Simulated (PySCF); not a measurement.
Isomers of C7H7F, mass 110.053 u with the commonest isotopes. Level of theory: PBE0-D3(BJ)/def2-SVP geometry optimisation, gas phase in PySCF. One conformer each, none proved a minimum here; rigid rotors.

Task: Order these by dipole moment, smallest first.
A. `CC1=CC(F)=CC=C1`
B. `Cc1ccccc1F`
C. `Cc1ccc(F)cc1`

Result: B (1.07 D), A (1.65 D), C (1.78 D).

Task: Order these by rotational constant A, smallest first.
A. `Cc1ccc(F)cc1`
B. `Cc1cccc(F)c1`
C. `Cc1ccccc1F`

Result: C (3264 MHz), B (3663 MHz), A (5526 MHz).

Task: Order these by radius of gyration √(Σ m r²/M), largest first.
A. `c1ccc(cc1C)F`
B. `Cc1ccccc1F`
C. `c1cc(ccc1C)F`

Result: C (2.006 Å), A (1.960 Å), B (1.870 Å).

| SMILES | point group | Ia (u·Å²) | Ib (u·Å²) | Ic (u·Å²) | κ | μa (D) | μb (D) | μc (D) |
| --- | --- | --- | --- | --- | --- | --- | --- | --- |
| Cc1ccc(F)cc1 | Cs | 91.45 | 353.15 | 441.43 | -0.87 | 1.78 | 0.00 | 0.05 |
| Cc1cccc(F)c1 | – | 137.98 | 286.43 | 421.24 | -0.54 | 1.58 | 0.46 | 0.06 |
| Cc1ccccc1F | near Cs | 154.83 | 231.63 | 383.30 | -0.11 | 0.68 | 0.82 | 0.01 |
| C#C[C@@H]1C[C@]12C[C@@H]2F | C1 | 136.97 | 363.95 | 399.24 | -0.90 | 0.07 | 1.52 | 0.87 |

Cost: 4 timed runs behind this (PBE0-D3(BJ)/def2-SVP geometry optimisation; inputs of 15 atoms) took 42 to 75 s of wall time each, on one thread (processor not recorded).
